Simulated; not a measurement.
Coherent X-ray form factor from a spherical all-electron density. Calculated with a radial shooting solver on a logarithmic mesh with Libxc functionals: Dirac Kohn-Sham, PBE, spin-unpolarised, spherical densities, finite nucleus; Fermi nuclear charge, rms radius of each element as measured or else 0.836 A^(1/3) + 0.57 fm.

sin(theta)/lambda (1/angstrom),f0 (electrons)
0.05,74.802
0.1,74.214
0.15,73.254
0.2,71.951
0.25,70.344
0.3,68.478
0.4,64.170
0.5,59.437
0.6,54.645
0.8,45.896
1,38.917
1.25,32.367
1.5,27.324
2,19.971

The species is in the configuration that NIST lists as its ground one. Which atom or ion scatters so?

Answer. The einsteinium ion Es24+, [Xe] 4f14 5d7. Extrapolating in s^2 from the first two rows gives f0(0) = 75.0, near the electron count 75; among species with that count, the fall with angle is slower the higher Z, and the table is that of Z = 99; from so few rows the species is fixed only to a neighbour or two.

Run time: the calculation behind this took 0.15 s of wall time on one thread (processor not recorded).
